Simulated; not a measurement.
`CCO[SiH2]OC` + `C=C(C)C(=O)O` → `C=C(C)C(=O)OC` + `CO[SiH2]OC`  (substitution at a C–C bond)

Calculated with an electronic-structure code (gas phase, PBE0-D4/def2-TZVP geometries, no zero-point term in ΔE). CCSD(T)/CBS is the MP2 limit (def2-TZVPP, def2-QZVPP) plus CCSD(T) − MP2 in def2-TZVPP, frozen cores. Functionals use def2-TZVPP. Each species was taken in one conformer, which may not be the lowest.

Problem. Is it downhill or uphill in electronic energy at CCSD(T)/CBS, and by how much? (Best estimate.)

Solution. The calculation gave: Uphill: ΔE = +55.6 kJ/mol.

Problem. What do these levels give: ωB97X-V, ωB97M-V, SCS-MP2/def2-TZVPP, HF/def2-QZVPP, HF/CBS(def2), CCSD/CBS(def2)? (An estimate is asked.)

Solution. Computed: ωB97X-V 52.2, ωB97M-V 55.0, SCS-MP2/def2-TZVPP 53.1, HF/def2-QZVPP 49.1, HF/CBS(def2) 49.1, CCSD/CBS(def2) 56.2 kJ/mol.

Largest T1 diagnostic among the species: 0.014.

In def2-TZVPP, CCSD(T) changes the Hartree–Fock value by +4.2 kJ/mol (the triples alone add −0.6 kJ/mol) and MP2 changes it by +7.7 kJ/mol.

Wall times of runs on species here: PBE0-D4/def2-TZVP vibrational analysis (3 runs), 77 s to 3.4 min each. They ran on 3 to 4 threads of Intel Xeon 6975P-C or Intel Xeon Platinum 8259CL (where recorded), plus one NVIDIA H100 GPU for one of the runs. Some shared hosts and GPUs; development build.
